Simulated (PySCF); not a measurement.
PySCF was given this input:
```python
from pyscf import gto, scf, mcscf
import numpy

mol = gto.Mole()
mol.atom = '''
    Si    3.02505317   -0.14798291    0.26557912
    C     1.18375790    0.23698483    0.37947474
    C     0.19938734   -0.57854320   -0.00220884
    Si   -1.62433977   -0.17581776    0.09629424
    F    -2.32641639   -0.46582442   -1.31431610
    F    -1.81951558    1.40542671    0.25268874
    H     3.58682956   -0.09897882    1.61840525
    H     3.66719681    0.86279478   -0.57706714
    H     3.20281458   -1.48274188   -0.30818371
    H     0.91093709    1.20671982    0.78109432
    H     0.46774506   -1.55032992   -0.40149691
    H    -2.43099455   -0.81132525    1.11207219
'''
mol.basis = 'sto-3g'
mol.verbose = 4
mol.build()

mf = scf.RHF(mol)
mf.kernel()
mc = mcscf.CASSCF(mf, 7, 6)
mc.fix_spin_(ss=0.0)
mc.kernel()
occ = numpy.linalg.eigvalsh(mc.fcisolver.make_rdm1(mc.ci, mc.ncas, mc.nelecas))[::-1]
ss = mc.fcisolver.spin_square(mc.ci, mc.ncas, mc.nelecas)[0]
print('natural occupations', occ.round(4), ' <S^2>', round(ss, 4))
```

Question: What total energy does CASSCF(6,7)/STO-3G run with PySCF give?

Answer: -845.6892 Eh

Question: Predict the number of basis functions from CASSCF(6,7)/STO-3G.

Answer: 44

Question: What SCF-reference dipole moment does CASSCF(6,7)/STO-3G give?

Answer: 2.06 D

Question: What SCF-reference HOMO-LUMO gap does CASSCF(6,7)/STO-3G give?

Answer: 16.57 eV

Question: What is the computed SCF-reference HOMO energy (CASSCF(6,7)/STO-3G)?

Answer: -8.64 eV

Question: Estimate the nuclear repulsion energy that CASSCF(6,7)/STO-3G returns for this input.

Answer: 346.9275 Eh
